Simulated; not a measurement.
Mulliken charges of `NB1BC1` from ωB97M-V/def2-TZVPP (PBE0-D4/def2-TZVP geometry).

| atom | x (Å) | y (Å) | z (Å) | charge (e) |
| --- | --- | --- | --- | --- |
| N1 | -0.628 | 1.207 | -0.938 | -0.239 |
| B2 | 0.210 | 0.264 | -0.381 | 0.108 |
| B3 | 1.230 | -0.828 | 0.050 | -0.200 |
| C4 | -0.043 | -0.856 | 0.838 | -0.297 |
| H5 | -0.480 | 1.560 | -1.868 | 0.152 |
| H6 | -1.402 | 1.632 | -0.457 | 0.137 |
| H7 | 2.331 | -1.093 | 0.400 | 0.096 |
| H8 | -1.059 | -0.887 | 0.430 | 0.124 |
| H9 | -0.071 | -1.046 | 1.909 | 0.119 |

**Question.** By hand: the dipole of these point charges (1 e Å = 4.8032 D).

**Answer.** Σ q r = (-0.241, 0.281, -0.104) e Å, of length 0.385 e Å = 1.85 D.

**Question.** How does the dipole of the full density compare? (Best estimate.)

**Answer.** The program gave: (-0.487, 0.375, -0.095) e Å, 2.99 D; the point charges give 0.62 times that, at 13° from its direction.

Point charges leave out the atoms' own dipoles, such as those of lone pairs, and Mulliken's split depends on the basis, so the two needn't agree.

Wall times of runs on this molecule (9 atoms): PBE0-D4/def2-TZVPP single point, 2.7 s; B97M-V/def2-TZVPP single point, 9.5 s; PBE0-D4/def2-TZVP relaxation, 22 s; PBE0-D4/def2-TZVP vibrational analysis, 94 s. They ran on 2 threads of Arm Neoverse V1. The hosts were shared, so the times are rough. The program was a development build.
